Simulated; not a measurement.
Reactions of AlH₆OPSi, SMILES `[OH][AlH][SiH2]P`.

Isolated molecules relaxed with PBE0-D4/def2-TZVP; ΔE leaves out vibrations. CCSD(T)/CBS adds triple-zeta CCSD(T) − MP2 to the extrapolated MP2 energy (def2 sets, frozen cores). This one scheme is used for every species. DFT in def2-TZVPP. Scalar relativity is left out up to krypton. Each species was taken in one conformer, which may not be the lowest. Close contacts that the SMILES don't draw, and that count in the energies: F···Al 2.04 Å in `[OH][AlH][S]BF`.

| reaction | ωB97M-V (eV) | CCSD/CBS(def2) (eV) | PBE-D4 (eV) |
| --- | --- | --- | --- |
| `[OH][AlH][SiH2]P` + `FBS` → `[OH][AlH][S]BF` + `[SiH3]P` | -1.30 | -1.24 | -1.04 |
| `[OH][AlH][SiH2]P` + `C[CH2][Zn][F]` → `CC[SiH2]P` + `[OH][AlH][Zn][F]` | -0.65 | -0.59 | -0.48 |
| `[OH][AlH][SiH2]P` + `N=C(F)F` → `FC(F)=NP` + `[OH][AlH][SiH3]` | 0.47 | 0.51 | 0.57 |
| `[OH][AlH][SiH2]P` + CH₃NH₂ → `CNP` + `[OH][AlH][SiH3]` | 0.43 | 0.47 | 0.58 |

**Question.** Give the CCSD(T)/CBS values in the same order. (Best estimate.)

**Answer.** The program gave: -1.26, -0.56, 0.53, 0.50 eV.

Largest T1 diagnostic: 0.016, for `[OH][AlH][Zn][F]`.

Wall-clock times of runs on species here (5 to 13 atoms): PBE-D4/def2-TZVPP single point (12 runs), 0.7 to 4.1 s each; PBE0-D4/def2-TZVP vibrational analysis (12 runs), 15 s to 3.2 min each. They ran on 2 to 4 threads of various Arm Neoverse and Intel Xeon processors (where recorded). Some hosts were shared with other jobs. The program was a development build.
